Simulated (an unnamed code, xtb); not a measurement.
One start, two levels: H9NSi3 (intended: SMILES N[SiH2][SiH2][SiH3]), torsions set: N1-Si2-Si3-Si4 = 180 deg, H5-N1-Si2-Si3 = 60 deg, Si2-Si3-Si4-H11 = 60 deg.

```xyz
13

N      0.5223     2.7051     0.0452
Si     0.2244     1.0787     0.7270
Si     0.0475    -0.4022    -0.9334
Si    -0.3240    -2.4255    -0.0672
H     -0.2941     2.9283    -0.5665
H      0.4922     3.3767     0.8445
H      1.3432     0.6981     1.6020
H     -1.0245     1.0915     1.5027
H     -1.0733    -0.0275    -1.8081
H      1.2965    -0.4202    -1.7089
H     -1.5706    -2.4035     0.7121
H     -0.4389    -3.4063    -1.1566
H      0.7995    -2.7930     0.8071
```
Charge 0, spin multiplicity 1.

With GFN2-xTB as run in xtb 6.7.1 the first stationary point (very flat minimum (lowest mode 10i cm⁻¹; its symmetry is not resolved)) lies 0.379 eV below the start; the intended bonds are there; point group C1.

Q: What does PBE0-D3(BJ)/def2-TZVP, restricted (unnamed code) give from the same start?

A: The same connectivity: the first stationary point (minimum) lies 0.325 eV below the start; the intended bonds are there; point group C1.
Bonds (Å): N1–Si2 1.723, N1–H5 1.007, N1–H6 1.008, Si2–Si3 2.339, Si2–H7 1.488, Si2–H8 1.497, Si3–Si4 2.339, Si3–H9 1.493, Si3–H10 1.490, Si4–H11 1.488, Si4–H12 1.488, Si4–H13 1.488; angles (°): Si2–N1–H5 119.6, Si2–N1–H6 119.7, H5–N1–H6 110.8, N1–Si2–Si3 109.8, N1–Si2–H7 107.6, N1–Si2–H8 115.6, Si3–Si2–H7 110.1, Si3–Si2–H8 107.3, H7–Si2–H8 106.4, Si2–Si3–Si4 110.2, Si2–Si3–H9 109.6, Si2–Si3–H10 110.8, Si4–Si3–H9 108.7, Si4–Si3–H10 109.7 (the first ones only). PBE0-D3(BJ): Another start of this set ends 0.009 eV lower at this level (same bonds; that end against this one: another conformation, N–Si–Si–Si torsions 54° against 177°; C1). Bonds are judged by distance (1.2 times the sum of covalent radii, 1.32 for bridging hydrogen, 1.5 where pieces are held stiffly; atoms across a flat four-ring of two O, N, S or halogen bridges, and doubly bridged s-block atoms, are not joined).
